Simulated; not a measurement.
Two isomers of C3H9FSi: A = `CC[SiH](C)F`, B = `CC(F)C[SiH3]`.

Calculated with an electronic-structure code (gas phase, PBE0-D4/def2-TZVP geometries, no zero-point term in ΔE). CCSD(T)/CBS adds triple-zeta CCSD(T) − MP2 to the extrapolated MP2 energy (def2 sets, frozen cores). Functionals use def2-TZVPP. B3LYP here is the variant with VWN-RPA as its local correlation; programs differ in this. One conformer a species, not always the lowest.

Problem. Which isomer does CCSD(T)/CBS put lower? Give the gap. (Best estimate.)

Solution. The calculation gave: A, by 59.3 kcal/mol.

Problem. Give E(B) − E(A) in kcal/mol with ωB97M-V, PBE-D4, CCSD(T)/def2-SVP, B2PLYP, CCSD(T)/def2-TZVPP, MP2/def2-TZVPP, B3LYP-D4. (An estimate is asked.)

Solution. The program gave: ωB97M-V 58.2, PBE-D4 55.8, CCSD(T)/def2-SVP 49.5, B2PLYP 58.8, CCSD(T)/def2-TZVPP 57.9, MP2/def2-TZVPP 60.9, B3LYP-D4 57.8. None reverses the order clearly.

Problem. Does the order hold for the free energy at 298.15 K (harmonic terms from PBE0-D4)? (An estimate is asked.)

Solution. Computed: Yes: G(B) − G(A) = +57.8 kcal/mol, for one conformer each.

Largest T1 diagnostic: 0.011.

Leaving LDA and LC-ωPBE aside and taking each functional with its dispersion term where it has one, the values, not all of them listed here, spread over 3.8 kcal/mol, from revPBE-D4 to r2SCAN0-D4. LDA lies −1.5 kcal/mol from PBE without D4. At CCSD(T), def2-SVP lies −9.8 kcal/mol from the extrapolated value and def2-TZVPP −1.4 kcal/mol.

Wall-clock times of runs on species here (14 atoms): revPBE-D4/def2-TZVPP single point (2 runs), 0.9 to 2.5 s each; r2SCAN0-D4/def2-TZVPP single point (2 runs), 1.9 to 5.5 s each; B97M-V/def2-TZVPP single point (2 runs), 3 to 9 s each; PBE0-D4/def2-TZVP vibrational analysis (2 runs), 81 s to 3.9 min each. They ran on 4 threads of AMD EPYC 9R45 or Intel Xeon at 2.8 GHz. The hosts were shared, and the program was a development build.
